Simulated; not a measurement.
Results of a calculation; reference values are marked as such.
Ta XXXIX, configuration [Ar] 3d8 4s2 4p5 4f2 (not the ground configuration). Level of theory: Dirac Kohn-Sham, BLYP, spin-unpolarised, spherical densities, finite nucleus; open shells are shared between the two j in proportion to 2j + 1; Fermi nuclear charge, rms radius 5.3507 fm (a radial shooting solver on a logarithmic mesh with Libxc functionals).

Normalised radial functions P(r) = r R(r) (large component), r in bohr:

r          3d3/2    4s1/2   4f7/2
0.001417  0.0002   0.2236  0.0000
0.002031  0.0004   0.2878  0.0000
0.002911  0.0010   0.3613  0.0000
0.004173  0.0024   0.4371  0.0000
0.005981  0.0059   0.4987  0.0000
0.008573  0.0145   0.5159  0.0001
0.01229   0.0354   0.4428  0.0003
0.01761   0.0853   0.2283  0.0011
0.02525   0.1978  -0.1459  0.0041
0.03648   0.4384  -0.5951  0.0146
0.05228   0.8700  -0.8110  0.0472
0.07494   1.5115  -0.4263  0.1387
0.1074    2.1810   0.5486  0.3584
0.154     2.4386   1.1750  0.7812
0.2207    1.9216   0.2773  1.3571
0.3163    0.9370  -1.4533  1.7412
0.4533    0.2347  -1.7754  1.4701
0.6498    0.0228  -0.7174  0.6809
0.9314    0.0006  -0.0903  0.1346
1.335     0.0000  -0.0025  0.0078

3d3/2: eigenvalue -3489.4 eV, 0 radial nodes, <r> = 0.177 bohr, 90 % of the charge inside 0.274 bohr. 4s1/2: eigenvalue -1986.4 eV, 3 radial nodes at r = 0.0223, 0.0890, 0.234 bohr, <r> = 0.406 bohr, 90 % of the charge inside 0.575 bohr. 4f7/2: eigenvalue -1452.6 eV, 0 radial nodes, <r> = 0.384 bohr, 90 % of the charge inside 0.568 bohr.

The run behind this took 0.14 s on one thread (processor not recorded).
